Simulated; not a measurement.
`O=[C](O)[GaH2]` + `CNC` → `C[N](C)[GaH2]` + `O=CO` at 400 K and 1 bar (ligand exchange at a Ga–C bond).

Calculated with an electronic-structure code (gas phase, PBE0-D4/def2-TZVP geometries, no zero-point term in ΔE). CCSD(T)/CBS adds triple-zeta CCSD(T) − MP2 to the extrapolated MP2 energy (def2 sets, frozen cores). This one scheme is used for every species. For Ga outer-core shells are correlated without core-valence functions, which leaves a few kJ/mol of doubt a bond. Scalar relativity is left out up to krypton. Each species was taken in one conformer, which may not be the lowest.

| species | CCSD(T)/CBS energy (Eh) | H − E (kJ/mol) | S (J/(mol·K)) |
| --- | --- | --- | --- |
| `O=[C](O)[GaH2]` | -2114.12453 | 123.0 | 347.7 |
| `CNC` | -135.00321 | 264.6 | 293.2 |
| `C[N](C)[GaH2]` | -2059.55128 | 282.2 | 356.9 |
| `O=CO` | -189.60296 | 105.1 | 262.3 |

H − E and S are ideal-gas, rigid-rotor, harmonic terms from PBE0-D4/def2-TZVP, for one conformer and one mirror image of each species. 1 Eh = 2625.50 kJ/mol, R = 8.31446 J/(mol·K).

Q: By hand: ΔE, ΔH, ΔS and ΔG.

A: ΔE = (-2059.55128) + (-189.60296) − (-2114.12453) − (-135.00321) = -0.02650 Eh = -69.6 kJ/mol. Δ(H − E) = 282.2 + 105.1 − 123.0 − 264.6 = -0.3, so ΔH = -69.9 kJ/mol. ΔS = 356.9 + 262.3 − 347.7 − 293.2 = -21.7 J/(mol·K). ΔG = -69.9 − 400 × (-21.7)/1000 = -61.2 kJ/mol.

Q: By hand: the equilibrium constant, and the temperature at which ΔG would vanish if ΔH and ΔS stayed fixed.

A: log₁₀ K = −ΔG/(RT ln 10) = 8.0. ΔG = 0 at ΔH/ΔS = 3221 K, far beyond where these terms or the molecules hold.

ΔH outweighs TΔS. A doubt of 5 kJ/mol in ΔE shifts log₁₀ K by 0.7 here. Other conformers and mirror images would add mixing entropy, several J/(mol·K) or more a flexible species. These are equilibria of isolated gas molecules and say nothing of rates. Largest T1 diagnostic: 0.017 (customary marks: 0.02 for closed shells, 0.045 for open ones).

Wall-clock times of runs on species here (5 to 12 atoms): PBE0-D4/def2-TZVP relaxation (4 runs), 11 s to 2 min each; PBE0-D4/def2-TZVP vibrational analysis (4 runs), 51 s to 2.8 min each. They ran on 2 to 4 threads of various AMD EPYC, Arm Neoverse and Intel Xeon processors (where recorded). Some hosts were shared, so the times are rough. The program was a development build.
